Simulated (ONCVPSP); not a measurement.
**PBE ONCV dataset for Yb, scalar-relativistic all-electron reference.**

ytterbium (Yb), optimised norm-conserving Vanderbilt (ONCV), made with ONCVPSP 4.0.1 (PBE, scalar-relativistic). Core [Kr] 4d10 5s2, reference 4f13 5p6 5d1 6s2. Waves: 6s: rc 2.70 bohr, ncon 3, nbas 7, qcut 2.9 1/bohr, 2 projectors, debl 0.5 Ha; 5p: rc 1.65 bohr, ncon 4, nbas 8, qcut 6.5 1/bohr, 2 projectors, debl 2.4 Ha; 5d: rc 2.75 bohr, ncon 3, nbas 8, qcut 4.9 1/bohr, 1 projector; 4f: rc 0.70 bohr, ncon 4, nbas 9, qcut 21.3 1/bohr, 2 projectors, debl 1.9 Ha. Local part: polynomial inside 0.55 bohr (lpopt 5, dvloc0 1 Ha). Core correction: none.

All-electron outer shells of the reference configuration (PBE, scalar-relativistic, ld1.x):

```csv
shell,level (eV),outermost node (bohr),outermost maximum (bohr)
5s,-59.34,0.58,1.07
5p,-31.02,0.62,1.22
4f,-9.61,–,0.48
6s,-4.57,1.44,3.12
5d,-1.86,0.70,1.85
```

**Question.** Does the generator finish with these settings?

**Answer.** No. ONCVPSP 4.0.1 stopped with "ERROR pspot: first pseudo wave function has node, program will stop": the optimised pseudo-wave of the first projector has a node, so the radial equation cannot be inverted for a potential. It happened in the s channel.

Time and hardware: the ONCVPSP run behind this lasted 0.4 s of wall time on one thread (processor not recorded).
